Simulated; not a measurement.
Reaction (cleavage of the B–Zn bond): `[BH2][Zn][F]` + `O[Si](O)(O)O` → `BO[Si](O)(O)O` + `[F][ZnH]`

Program: an electronic-structure code. Geometries: PBE0-D4/def2-TZVP. ΔE: electronic, gas phase. CCSD(T)/CBS is the MP2 limit (def2-TZVPP, def2-QZVPP) plus CCSD(T) − MP2 in def2-TZVPP, frozen cores. This one scheme is used for every species. DFT in def2-TZVPP. Scalar relativity is left out up to krypton. Each species was taken in one conformer, which may not be the lowest.

| level | ΔE (kcal/mol) |
| --- | --- |
| revPBE-D4 | -32.9 |
| r2SCAN | -34.4 |
| CAM-B3LYP | -35.6 |
| MP2/def2-QZVPP | -34.5 |

Task: What does CCSD(T)/CBS give? (Best estimate.)

Result: the program gave: -33.7 kcal/mol. The listed levels differ from it by 0.8, -0.7, -1.9, -0.8 kcal/mol.

Largest T1 diagnostic among the species: 0.018.

Leaving LDA and LC-ωPBE aside and taking each functional with its dispersion term where it has one, the values, not all of them listed here, spread over 3.6 kcal/mol, from BHLYP-D4 to PBE-D4. LDA lies −2.9 kcal/mol from PBE without D4. In def2-TZVPP, CCSD(T) changes the Hartree–Fock value by +2.4 kcal/mol (the triples alone add −0.1 kcal/mol) and MP2 by +2.1 kcal/mol.

Wall-clock times of runs on species here: CCSD(T)/def2-TZVPP single point (2 runs), 10 s to 4.6 min each. They ran on 2 to 4 threads of Arm Neoverse V1 (where recorded), plus one NVIDIA H100 GPU for one of the runs. Some shared hosts and GPUs; development build.
